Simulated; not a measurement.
Ligand exchange: CH2ClF + GeH2(GeH3)F → CH3Cl + GeH(GeH3)F2

Species: CH2ClF (chlorofluoromethane) `FCCl`, singlet; GeH2(GeH3)F, singlet; CH3Cl `CCl`, singlet; GeH(GeH3)F2, singlet. The partners trade F for H: C–F and Ge–H bonds give way to C–H and Ge–F.

Shapes, held fixed at every level: PBE0-D4/def2-TZVP. Programs: an electronic-structure code. The zero-point and thermal change to 298 K, harmonic and unscaled (PBE0-D4/def2-TZVP), is +5.4 kJ/mol.

(1) Estimate ΔH(298 K) of this reaction.

Answers

(1) The highest level, CCSD(T)/def2-TZVPP, gives ΔH(298 K) = -148.7 kJ/mol; the levels span -149.3 to -129.8. The column of differences is taken from that level and isn't an error. No measured value is set beside it here. Relativity is left out for Ge. Outer-core shells of Ge are correlated, in sets that cover them unevenly. Core time is wall time times threads, on shared x86 and Arm servers, and rough.

| level | kind | ΔH(298 K) (kJ/mol) | less CCSD(T)/def2-TZVPP | core time (sum over the molecules) |
| --- | --- | --- | --- | --- |
| SPW92/def2-TZVPP | LDA | -129.8 | +18.9 | 9.2 s |
| r2SCAN-D4/def2-TZVPP | meta-GGA | -146.0 | +2.7 | 33 s |
| B3LYP-D4/def2-TZVPP | global hybrid | -145.7 | +3.0 | 31 s |
| BHLYP-D4/def2-TZVPP | global hybrid | -149.1 | -0.4 | 22 s |
| PBE0-D4/def2-TZVPP | global hybrid | -141.0 | +7.7 | 21 s |
| wB97M-V/def2-TZVPP | range-separated hybrid | -146.0 | +2.7 | 72 s |
| CCSD/def2-TZVPP | coupled cluster or CI | -149.3 | -0.6 | – |
| CCSD(T)/def2-TZVPP | coupled cluster or CI | -148.7 | 0.0 | 4.9 min |

Cost: 32 timed runs behind this (inputs of 5 to 8 atoms) took 0.35 s to 2.4 min of wall time each (median 2.6 s), on 2 to 4 threads of AMD EPYC 7R13 or Arm Neoverse V2 (where recorded), plus one NVIDIA H100 GPU for 2 of the runs. Some hosts and some GPUs were shared with other jobs. The program was a development build.
